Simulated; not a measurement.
All-electron atom: Ge3+ in [Ne] 3s2 3p4 3d10 4s1 4p2 (not the ground configuration). All-electron calculation, Dirac Kohn-Sham, AM05, spin-unpolarised, spherical densities, point nucleus; open shells fill j = l - 1/2 first. Program: a radial shooting solver on a logarithmic mesh with Libxc functionals.

Normalised radial functions P(r) = r R(r) (large component), r in bohr:

| r | 3p3/2 |
|---|---|
| 0.004086 | 0.0061 |
| 0.005363 | 0.0102 |
| 0.00704 | 0.0170 |
| 0.009315 | 0.0286 |
| 0.01223 | 0.0469 |
| 0.01605 | 0.0757 |
| 0.02106 | 0.1200 |
| 0.02787 | 0.1877 |
| 0.03658 | 0.2803 |
| 0.04802 | 0.4004 |
| 0.06303 | 0.5387 |
| 0.0834 | 0.6702 |
| 0.1095 | 0.7317 |
| 0.1437 | 0.6517 |
| 0.1886 | 0.3628 |
| 0.2495 | -0.1553 |
| 0.3275 | -0.7537 |
| 0.4299 | -1.2224 |
| 0.5643 | -1.3572 |
| 0.7467 | -1.1182 |
| 0.9801 | -0.6960 |
| 1.286 | -0.3172 |
| 1.689 | -0.1000 |
| 2.234 | -0.0188 |
| 2.932 | -0.0020 |
| 3.849 | -0.0001 |
| 5.052 | 0.0000 |
| 6.685 | 0.0000 |
| 8.775 | 0.0000 |

3p3/2: eigenvalue -172.59 eV, 1 radial node at r = 0.232 bohr, <r> = 0.634 bohr, 90 % of the charge inside 0.968 bohr.

Cost: the run behind this took 0.14 s on one thread (processor not recorded).
